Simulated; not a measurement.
Calculated with an electronic-structure code (gas phase, PBE0-D4/def2-TZVP geometries, no zero-point term in ΔE). CBS: MP2 limit from def2 TZ/QZ plus the TZ coupled-cluster correction, frozen cores. This one scheme is used for every species. Functionals use def2-TZVPP. One conformer a species, not always the lowest.

Consider the silylene formation by 1,1-elimination: `CB[SiH2]SC` → `BC` + `CS[SiH]`.

CCSD(T)/CBS gives +142.1 kJ/mol.

Task: Another level gave +127.3 kJ/mol. Which?
A. PBE0-D4/def2-TZVPP
B. HF/def2-TZVPP
C. SCS-MP2/def2-TZVPP
D. BLYP-D4/def2-TZVPP

Result: B. HF/def2-TZVPP 127.3, PBE0-D4 153.3, BLYP-D4 121.3, SCS-MP2/def2-TZVPP 139.2 kJ/mol.

Largest T1 diagnostic among the species: 0.016.

From r2SCAN to r2SCAN0 (25 % exact exchange), in def2-TZVPP and without D4, ΔE moves by +4.7 kJ/mol. The D4 term adds +15.5 kJ/mol with B3LYP and +8.8 kJ/mol with PBE0; it sums over pairs of atoms, weighted by their polarisabilities, and B3LYP, whose exchange is more repulsive, gets the larger term.

B3LYP here is the variant with VWN-RPA as its local correlation; programs differ in this.

CCSD(T)/CBS has its own doubt, a few kJ/mol and more with outer-core shells, so smaller differences from it don't rank the levels.

Wall times of runs on species here (7 to 14 atoms): PBE0-D4/def2-TZVPP single point (3 runs), 1.3 to 4.8 s each; PBE0-D4/def2-TZVP vibrational analysis (3 runs), 34 s to 4.3 min each. They ran on 2 to 4 threads of Arm Neoverse V1 (where recorded). Some hosts were shared, so the times are rough. The program was a development build.
